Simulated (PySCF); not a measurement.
**At⁺ (astatine, charge +1): B3LYP calculation**

Configuration: [Xe] 4f14 5d10 6s2 6p4, high-spin 3P determinant. Computed with PySCF 2.14 in aug-cc-pVDZ-PP with ECP60MDF, with scalar relativity through the core potential.

```json
{"Total energy": "-262.1823 hartree", "One-electron energy": "-446.6368 hartree", "Hartree (Coulomb) energy": "203.7299 hartree", "Exchange-correlation energy": "-19.2754 hartree", "⟨S²⟩": "2.0012", "⟨L²⟩": "2.005", "Sum of ⟨r⟩": "32.29 bohr", "Sum of ⟨r²⟩": "57.75 bohr²", "Traceless quadrupole moment −½Σ⟨3z² − r²⟩ along its main axis": "-2.88 e·bohr²", "Time after the integrals": "0.58 s of wall time on 1 thread of Neoverse-V1 (shared host)"}
```

```tsv
shell	electrons	mean orbital energy (hartree)	spread (hartree)	rms radius, mean of both spins (bohr)
5s α	1	-7.37235	0	0.848
5s β	1	-7.36260	0	0.848
5p α	3	-4.82408	0.02555	0.958
5p β	3	-4.81592	0.01812	0.958
5d α	5	-1.86600	0.02938	1.20
5d β	5	-1.85474	0.02150	1.20
6s α	1	-1.10180	0	2.05
6s β	1	-1.03900	0	2.05
6p α	3	-0.58918	0.04187	2.64
6p β	1	-0.53774	0	2.64
```

Energies and moments cover only the electrons outside the core potential. Spin-orbit coupling is strong in this species (close to jj coupling), so the high-spin LS determinant is a model state, not a physical level.
